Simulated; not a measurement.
Reactions of CH3BrClFSi (`F[SiH2]C(Cl)Br`).

Program: an electronic-structure code. Geometries: PBE0-D4/def2-TZVP. ΔE: electronic, gas phase. CCSD(T)/CBS adds triple-zeta CCSD(T) − MP2 to the extrapolated MP2 energy (def2 sets, frozen cores). This one scheme is used for every species. DFT in def2-TZVPP. def2 core potentials past Kr. For Br, Sn outer-core shells are correlated without core-valence functions, which leaves a few kJ/mol of doubt a bond. Scalar relativity is left out up to krypton. Each species was taken in one conformer, which may not be the lowest. Close contacts that the SMILES don't draw, and that count in the energies: Br···B 2.46 Å in `CBC(Cl)Br`.

```json
{"reaction": "`F[SiH2]C(Cl)Br` + `[CH3][SnH3]` → `F[SiH2][SnH3]` + `CC(Cl)Br`", "PBE-D4 (kcal/mol)": "-3.6", "ωB97M-V (kcal/mol)": "-1.4", "B2PLYP (kcal/mol)": "-1.9", "CCSD(T)/CBS(def2) (kcal/mol)": "-1.3"}
{"reaction": "`F[SiH2]C(Cl)Br` + PH₃ → `F[SiH2]P` + `ClCBr`", "PBE-D4 (kcal/mol)": "-5.9", "ωB97M-V (kcal/mol)": "-3.9", "B2PLYP (kcal/mol)": "-4.8", "CCSD(T)/CBS(def2) (kcal/mol)": "-4.0"}
{"reaction": "`F[SiH2]C(Cl)Br` + `O[SiH](O)O` → `O[SiH](O)O[SiH2]F` + `ClCBr`", "PBE-D4 (kcal/mol)": "-27.2", "ωB97M-V (kcal/mol)": "-30.5", "B2PLYP (kcal/mol)": "-32.2", "CCSD(T)/CBS(def2) (kcal/mol)": "-30.7"}
{"reaction": "`F[SiH2]C(Cl)Br` + `O[SiH2]S` → `O[SiH2]S[SiH2]F` + `ClCBr`", "PBE-D4 (kcal/mol)": "-17.2", "ωB97M-V (kcal/mol)": "-16.8", "B2PLYP (kcal/mol)": "-17.0", "CCSD(T)/CBS(def2) (kcal/mol)": "-16.6"}
{"reaction": "`F[SiH2]C(Cl)Br` + `CN(C)[SiH3]` → `[SiH3]C(Cl)Br` + `CN([SiH3])CF`", "PBE-D4 (kcal/mol)": "39.7", "ωB97M-V (kcal/mol)": "42.2", "B2PLYP (kcal/mol)": "43.0", "CCSD(T)/CBS(def2) (kcal/mol)": "43.8"}
{"reaction": "`F[SiH2]C(Cl)Br` + `B[SiH2]N[SiH3]` → `B[SiH2]N[SiH2]F` + `[SiH3]C(Cl)Br`", "PBE-D4 (kcal/mol)": "-4.8", "ωB97M-V (kcal/mol)": "-4.9", "B2PLYP (kcal/mol)": "-3.2", "CCSD(T)/CBS(def2) (kcal/mol)": "-4.0"}
{"reaction": "`F[SiH2]C(Cl)Br` + H₂ → `ClCBr` + `F[SiH3]`", "PBE-D4 (kcal/mol)": "-3.2", "ωB97M-V (kcal/mol)": "-4.4", "B2PLYP (kcal/mol)": "-6.6", "CCSD(T)/CBS(def2) (kcal/mol)": "-4.1"}
{"reaction": "`F[SiH2]C(Cl)Br` + `C=C(S)S` → `C=C(S)S[SiH2]F` + `ClCBr`", "PBE-D4 (kcal/mol)": "-15.8", "ωB97M-V (kcal/mol)": "-15.6", "B2PLYP (kcal/mol)": "-15.5", "CCSD(T)/CBS(def2) (kcal/mol)": "-15.4"}
{"reaction": "`F[SiH2]C(Cl)Br` + `[CH3][Al]([OH])[SiH3]` → `[CH3][Al]([OH])[SiH2]F` + `[SiH3]C(Cl)Br`", "PBE-D4 (kcal/mol)": "5.0", "ωB97M-V (kcal/mol)": "4.9", "B2PLYP (kcal/mol)": "4.5", "CCSD(T)/CBS(def2) (kcal/mol)": "4.7"}
{"reaction": "`F[SiH2]C(Cl)Br` + `CBN` → `N[SiH2]F` + `CBC(Cl)Br`", "PBE-D4 (kcal/mol)": "10.2", "ωB97M-V (kcal/mol)": "10.1", "B2PLYP (kcal/mol)": "10.2", "CCSD(T)/CBS(def2) (kcal/mol)": "9.6"}
```

Largest T1 diagnostic: 0.013, for `F[SiH2][SnH3]`.

Wall times of runs on species here (2 to 13 atoms): PBE-D4/def2-TZVPP single point (25 runs), 0.1 to 3.9 s each; PBE0-D4/def2-TZVPP single point (25 runs), 0.05 to 5.5 s each; B97M-V/def2-TZVPP single point (20 runs), 0.15 to 12 s each; PBE0-D4/def2-TZVP relaxation (25 runs), 0.15 to 92 s each; CCSD(T)/def2-TZVPP single point (25 runs), 0.1 s to 16 min each; PBE0-D4/def2-TZVP vibrational analysis (20 runs), 0.15 s to 2.9 min each. They ran on 2 to 4 threads of various AMD EPYC, Arm Neoverse and Intel Xeon processors (where recorded). Some hosts were shared with other jobs. The program was a development build.
